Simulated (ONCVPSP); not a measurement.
## einsteinium ONCV: all-electron and pseudo phase curves

| Item | Value |
| --- | --- |
| Element | einsteinium (Es) |
| Generator | ONCVPSP 4.0.1 |
| Type | optimised norm-conserving Vanderbilt (ONCV) |
| Functional | PBE |
| Relativity | scalar-relativistic |
| Frozen core | [Xe] 4f14 5d10 |
| Valence charge | 21 |
| Reference configuration | 5f11 6s2 6p6 7s2 |
| Partial waves | 6s+7s: rc 2.30 bohr, ncon 4, nbas 8, qcut 4.1 1/bohr, 2 projectors; 6p: rc 1.70 bohr, ncon 4, nbas 8, qcut 5.1 1/bohr, 1 projector; d scattering state at 0.05 Ha: rc 2.45 bohr, ncon 3, nbas 8, qcut 3.6 1/bohr, 2 projectors, debl 1.5 Ha; 5f: rc 1.30 bohr, ncon 3, nbas 8, qcut 13.3 1/bohr, 2 projectors, debl 1.3 Ha |
| Local potential | polynomial inside 0.95 bohr (lpopt 5, dvloc0 2 Ha) |
| Core correction | none |

The phase is arctan(r·R′/R) of the radial function R(r), unwrapped; energies in Ha, scanned from -4 to 5 Ha. A pole is an energy at which the radial function vanishes at the test radius. The pseudo phase is shifted by a multiple of π to meet the all-electron one at the reference energy, and phase errors are pseudo minus all-electron; the curves can meet again beyond the range given. Levels narrower than the energy grid can be missing from the lists of poles.

Task: For each channel, where are the poles, and over which energies does the pseudopotential scatter like the atom?

Result:

| channel | radius (bohr) | reference energy (Ha) | poles, all-electron | poles, pseudo | unbroken range about the reference energy with phases within 0.05 rad | phase error 1 Ha above the reference energy (rad) |
| --- | --- | --- | --- | --- | --- | --- |
| s | 2.33 | -0.15 | -2.02, 2.94 | -2.02, 2.64 | below 3.0 | -0.005 |
| p | 1.73 | -0.90 | 1.10 | 1.00 | below 2.5 | -0.003 |
| d | 2.49 | 0.05 | 0.95 | 0.95, 2.38 | below 2.3 | -0.000 |
| f | 1.32 | -0.17 | 1.41 | 1.41 | the whole range | -0.000 |

Note: ghosts flagged at negative energy: s at -279.6 eV, p at -192.4 eV; GHOST(+) flagged for d at 64.4 eV. A true bound ghost makes a file unfit for plane-wave use.

Phases in the s channel:

```
E (Ha)  all-electron  pseudo
 -3.98         1.356   1.356
 -3.50         1.326   1.326
 -3.02         1.271   1.271
 -2.54         1.078   1.077
 -2.06        -1.528  -1.528
 -1.58        -1.780  -1.781
 -1.10        -1.900  -1.900
 -0.62        -2.074  -2.074
 -0.14        -2.502  -2.502
  0.34        -3.578  -3.580
  0.82        -4.245  -4.250
  1.30        -4.473  -4.480
  1.78        -4.581  -4.591
  2.26        -4.647  -4.663
  2.74        -4.695  -4.726
  3.22        -4.735  -4.810
  3.70        -4.775  -5.151
  4.18        -4.821  -7.599
  4.66        -4.886  -7.784
```

The ONCVPSP run behind this needed 4 s of wall time on one thread (processor not recorded).
